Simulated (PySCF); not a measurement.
Isomers of C3H6S. Gas-phase values, no solvent. One relaxed conformer stands for each flexible species; it need not be the lowest. Strings in code marks are SMILES.

Quantity: vertical ionisation energy (energy after one electron is removed minus that of the parent at the parent's geometry), in eV.

Level 1: ωB97X-D3(BJ)/def2-TZVP // PBE0-D3(BJ)/def2-TZVP (PySCF)
Level 2: PBE/6-31G* // PBE0-D3(BJ)/def2-TZVP (PySCF)
Level 3: minus the HOMO energy of HF/STO-3G // PBE0-D3(BJ)/def2-TZVP (PySCF)
Level 4: minus the HOMO energy of PBE0-D3(BJ)/def2-TZVP (PySCF)

```
species                                               level 1  level 2  level 3  level 4
----------------------------------------------------  -------  -------  -------  -------
`SC1CC1` (H–S–C–C torsion 37°)                           8.93     8.47     6.88     6.48
`C1CSC1`                                                 8.69     8.38     6.64     6.26
`C=CCS` (C–C–C–S torsion -119°, C–C–S–H torsion 57°)     9.32     8.71     7.08     6.85
`C/C=C/S` (C–C–S–H torsion 0°)                           8.48     8.08     6.34     6.21
`CC(C)=S`                                                8.59     8.35     6.08     6.26
```
